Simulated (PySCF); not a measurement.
Input for PySCF:
```python
from pyscf import gto, scf

mol = gto.Mole()
mol.atom = '''
    C     1.308152   -0.191299    0.146541
    C     0.109010   -0.015941    0.012211
    C    -1.220566    0.178491   -0.136729
    H     2.339136   -0.342066    0.262033
    H    -1.592478    1.026360   -0.682815
    H    -1.926236   -0.511798    0.288645
'''
mol.basis = 'def2-sv(p)'
mol.charge = 0
mol.spin = 1
mol.verbose = 5
mol.build()

mf = scf.UHF(mol)
mf.kernel()
mo_i, mo_e, stable_i, stable_e = mf.stability(internal=True, external=True, return_status=True, nroots=6, tol=1e-6)
print('internally stable:', stable_i, ' externally stable:', stable_e)
if not stable_i:
    umf = mf.copy()
    umf.scf_summary = {}
    umf.kernel(umf.make_rdm1(mo_i, mf.mo_occ))
```

Problem. Predict the Mulliken (on the basis functions themselves) charges in atom order from HF/def2-SV(P) in PySCF.

Solution. C1 -0.38, C2 0.19, C3 -0.31, H4 0.15, H5 0.18, H6 0.18

Problem. Predict the <S^2> from HF/def2-SV(P).

Solution. 0.962

Problem. What nuclear repulsion energy does HF/def2-SV(P) give?

Solution. 53.8288 Eh

Problem. Give the number of basis functions at the level HF/def2-SV(P).

Solution. 48

Problem. Estimate the HOMO energy that HF/def2-SV(P) returns for this input.

Solution. -9.71 eV

These values belong to the state on which the SCF converged, which isn't shown to be the lowest.
